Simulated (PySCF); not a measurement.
Several orderings of computed values.

Species are written as SMILES; each is one conformer at its optimised geometry, gas phase, non-relativistic unless stated. Electronic properties by PySCF.

The conformers computed, where there is a choice (atom-mapped SMILES and torsion angles):
- `[NH2:1][c:2]1[cH:3][cH:4][c:5]2[c:6]([cH:7]1)[CH:8]=[CH:9][CH2:10]2`: H–N1–C2–C3 23°, H–N1–C2–C3 160°
- `[CH3:1][SiH2:2][Si:3]([SiH3:4])([SiH3:5])[SiH3:6]`: C1–Si2–Si3–Si4 180°
- `[H]/[N:1]=[CH:2]/[CH:3]=[C:4]1[CH:5]=[CH:6][CH:7]=[CH:8][CH:9]=[CH:10]1`: N1–C2–C3–C4 1°
- `[CH2:1]=[CH:2][C@@H:3]1[CH2:4][C@:5]1([CH2:6][CH3:7])[C:8](=[O:9])[Cl:10]`: C1–C2–C3–C4 -151°, C4–C5–C6–C7 134°, C4–C5–C8–O9 -26°
- `[CH3:1][CH2:2][CH2:3][CH2:4][C:5]#[C:6][C:7]#[C:8][C:9]#[N:10]`: C1–C2–C3–C4 180°, C2–C3–C4–C5 180°
- `[CH3:1][CH2:2][c:3]1[n:4][n:5][cH:6][cH:7][c:8]1[C:9]([F:10])([F:11])[F:12]`: C1–C2–C3–N4 -83°, C7–C8–C9–F10 2°
- `[N:1]#[C:2][CH2:3][CH2:4][c:5]1[cH:6][cH:7][cH:8][cH:9][cH:10]1`: C2–C3–C4–C5 64°, C3–C4–C5–C6 -90°

The conformers of `C[C@@]12CC[C@@](Cl)(CC1=O)C2`, `N#CCC1=C[C@@H]2C=C[C@H]1C2` and `C=C[C@@]1(Cl)CC[C@@H]2O[C@@H]2C1` aren't listed.

Question: Rank by dipole moment, highest first (PBE0/pcSseg-1 at GFN2-xTB geometries).
A. `C=C[C@@H]1C[C@]1(CC)C(=O)Cl`
B. `C[SiH2][Si]([SiH3])([SiH3])[SiH3]`
C. `Nc1ccc2c(c1)C=CC2`
D. `CCCCC#CC#CC#N`
E. `CC1=CC=CC(C)=C1C#N`
F. `[H]/N=C/C=C1C=CC=CC=C1`
G. `Cc1ccc2[nH]ccc2c1`

Answer: D (6.96 D), E (3.89 D), A (3.33 D), G (1.93 D), F (1.56 D), C (1.21 D), B (0.69 D).

Question: By how much do the two ends of that ranking differ?

Answer: By 6.27 D, between `CCCCC#CC#CC#N` and `C[SiH2][Si]([SiH3])([SiH3])[SiH3]`.

Question: Rank by HOMO energy, highest first (PBE0/pcSseg-1 at GFN2-xTB geometries).
A. `N#CCC1=C[C@@H]2C=C[C@H]1C2`
B. `Nc1ccc2c(c1)C=CC2`
C. `C[C@@]12CC[C@@](Cl)(CC1=O)C2`
D. `C=C[C@@]1(Cl)CC[C@@H]2O[C@@H]2C1`
E. `CCCCC#CC#CC#N`

Answer: B (-5.61 eV), A (-6.76 eV), C (-7.22 eV), E (-7.72 eV), D (-7.84 eV).

Question: Rank by smallest rotational constant, lowest first (GFN2-xTB).
A. `C=C[C@@H]1C[C@]1(CC)C(=O)Cl`
B. `c1(cc2c(cc1)CC=C2)N`
C. `c1(C)c2n(cccc2)cc1`
D. `C=[C]/C=C(\C)F` [radical]
E. `c1nnc(c(c1)C(F)(F)F)CC`
F. `CCCCC#CC#CC#N`

Answer: F (0.289 GHz), E (0.606 GHz), A (0.731 GHz), B (0.802 GHz), C (0.888 GHz), D (1.665 GHz).

Question: By how much do the two ends of that ranking differ?

Answer: By 1.376 GHz, between `C=[C]/C=C(\C)F` [doublet state] and `CCCCC#CC#CC#N`.

Question: Rank by HOMO–LUMO gap, highest first (PBE0/pcSseg-1 at GFN2-xTB geometries).
A. `N#CCCc1ccccc1`
B. `C=C[C@@H]1C[C@]1(CC)C(=O)Cl`
C. `C=C[C@@]1(Cl)CC[C@@H]2O[C@@H]2C1`
D. `[H]/N=C/C=C1C=CC=CC=C1`
E. `C[SiH2][Si]([SiH3])([SiH3])[SiH3]`
F. `CC1=C2C=CC=CN2C=C1`

Answer: E (7.60 eV), C (7.41 eV), A (6.94 eV), B (6.24 eV), F (4.60 eV), D (3.60 eV).

Question: Give the two extremes of that set in kcal/mol.

Answer: `[H]/N=C/C=C1C=CC=CC=C1`: 83 kcal/mol; `C[SiH2][Si]([SiH3])([SiH3])[SiH3]`: 175 kcal/mol.

Timing: 14 timed runs behind this (inputs of 12 to 21 atoms) took 33 s to 2.5 min of wall time each (median 44 s), on one thread of Arm Neoverse V2 or Intel Xeon at 2.7 GHz (where recorded). Some hosts were shared with other jobs, which can slow a run.
